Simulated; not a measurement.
All-electron atom: neutral moscovium in [Rn] 5f14 6d9 7s2 7p4 (a chosen configuration; the ground configuration is not known).

All-electron calculation, non-relativistic Kohn-Sham, PBEsol, spin-unpolarised, spherical densities, point nucleus; relativity is left out, which matters for an element this heavy. Program: a radial shooting solver on a logarithmic mesh with Libxc functionals.

Energy parts (hartree):
part                        energy
total                  -43581.7987
kinetic                 43574.3141
electron-nucleus      -103192.4447
Hartree                 16655.0009
exchange-correlation     -618.6691

Orbitals (lengths in bohr, moments of r in powers of bohr; r(90%) holds 90 % of the orbital's charge):
| orbital | occ. | eigenvalue (hartree) | r(90%) |
|---|---|---|---|
| 1s | 2 | -5866.714 | 0.0233 |
| 2s | 2 | -1065.490 | 0.0834 |
| 2p | 6 | -1038.382 | 0.0738 |
| 3s | 2 | -290.2161 | 0.194 |
| 3p | 6 | -276.2776 | 0.187 |
| 3d | 10 | -250.1853 | 0.166 |
| 4s | 2 | -83.61716 | 0.388 |
| 4p | 6 | -76.68709 | 0.388 |
| 4d | 10 | -63.63501 | 0.383 |
| 4f | 14 | -45.20639 | 0.362 |
| 5s | 2 | -21.44698 | 0.744 |
| 5p | 6 | -18.36213 | 0.765 |
| 5d | 10 | -12.72376 | 0.814 |
| 5f | 14 | -5.40705 | 0.936 |
| 6s | 2 | -4.03320 | 1.51 |
| 6p | 6 | -2.94852 | 1.63 |
| 6d | 9 | -1.18071 | 2.03 |
| 7s | 2 | -0.42672 | 3.77 |
| 7p | 4 | -0.20008 | 4.68 |

The highest occupied level is 7p at -5.444 eV. Virial ratio -V/T = 2.00017. The electron density at the nucleus is 1.105e+06 e/bohr^3.

Time and hardware: the calculation behind this took 0.14 s of wall time on one thread (processor not recorded).
